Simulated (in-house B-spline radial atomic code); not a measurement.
# Ionising Th V (Th4+) with different functionals

Computed with an all-electron radial atomic-structure program (B-spline basis): scalar-relativistic (spin-free X2C) Hamiltonian, Fermi nucleus of rms radius 5.7848 fm, spin-polarised at highest spin, spherical fractional occupations for the functionals, and exact exchange of hybrids averaged over the configuration. The ionisation energy is the difference of two self-consistent energies, [Xe] 4f14 5d10 6s2 6p6 → [Xe] 4f14 5d10 6s2 6p5, without Breit or QED terms; ε is the level of the shell that loses the electron (its least bound occupied spin orbital). There is no spin-orbit coupling in this Hamiltonian.

```csv
method,rung,ΔSCF (eV),-ε(6p) (eV)
PBE0,global hybrid,61.12,56.90
B3LYP,global hybrid,61.07,56.51
TPSSh,global hybrid,61.09,55.97
M06-2X,global hybrid,61.65,59.07
BHandHLYP,global hybrid,?,?
r2SCAN0,global hybrid,61.37,57.23
B97-1,global hybrid,61.02,56.56
HSE06,range-separated hybrid,61.05,56.42
wB97X,range-separated hybrid,60.79,59.22
CAM-B3LYP,range-separated hybrid,?,?
LC-wPBE,range-separated hybrid,61.03,59.81
```

**Question.** What does CAM-B3LYP give?

**Answer.** ΔSCF 61.06 eV, and -ε(6p) = 58.30 eV.

**Question.** What does BHandHLYP give?

**Answer.** ΔSCF 61.05 eV, and -ε(6p) = 58.38 eV.

**Question.** Among the functionals, which spreads more, the ΔSCF values or the orbital energies?

**Answer.** The orbital energies: ΔSCF values span about 0.86 eV and the orbital energies 3.84 eV; here energy differences depend much less on the functional than eigenvalues do.

**Question.** How do they compare with the NIST value?

**Answer.** NIST lists 58 eV ± 1.9 (tabulated theory, ground level to ground level). Errors run from +2.79 to +3.65 eV; all lie within about twice that uncertainty, so the table can't rank the methods.

Run times: 11 timed runs behind this took 1.1 to 11 s of wall time each (median 1.6 s), on one thread (processor not recorded).
